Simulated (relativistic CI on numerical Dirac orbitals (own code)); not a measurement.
# Sensitivity of the levels of Mt¹⁹⁺ to α and to the nuclear radius

Method of calculation: Dirac-Coulomb-Breit CI, KLI orbitals optimised for each configuration, derivatives by finite differences, unscaled Slater integrals, QED left out (own radial code, finite nucleus).

Configuration list (outside the closed core [Xe] 4f14 5d10 6p6): 5f4.6s2, 5f6, 5f5.6s, 5f3.6s2.7s, 5f2.6s2.7s2. Levels of other configurations are missing.

With x = (α/α₀)² − 1 an excitation energy changes as ω = ω₀ + qx; K = 2q/ω₀ is the relative enhancement. Terms are leading LS components, so labels can repeat. The field-shift factor is F = δν/δ⟨r²⟩ for the transition from the lowest level.

Lowest level 5f4.6s2 5I_4.

```tsv
Level	ω₀ (cm⁻¹)	q (cm⁻¹)	K	F (GHz/fm²)
5f4.6s2 3F_2	22112.2	-4692	-0.424	1.5
5f4.6s2 5I_5	37304.9	41440	2.22	21.5
5f4.6s2 5I_4	51641.8	35110	1.36	21.4
5f4.6s2 5F_1	54336.2	38350	1.41	23.1
5f4.6s2 5I_6	54543.6	45880	1.68	26.1
5f4.6s2 3K_7	60234.5	41240	1.37	25.4
5f4.6s2 3G_3	60934.7	38200	1.25	23.9
5f4.6s2 5G_2	62156.5	37780	1.22	24
5f4.6s2 3P_0	63819.0	-1122	-0.0352	3.08
5f4.6s2 3M_8	63861.8	38580	1.21	25
5f4.6s2 5G_3	64606.6	38300	1.19	24.2
5f4.6s2 3P_2	68578.4	41460	1.21	26
5f4.6s2 3G_5	76932.5	41980	1.09	27.8
```

At this charge energies of transitions that change n are usually good to better than 1 %, and those within a shell (Δn = 0) to a few per cent. Terms inside the open d or f shell come out 10 to 20 % too wide with unscaled integrals.
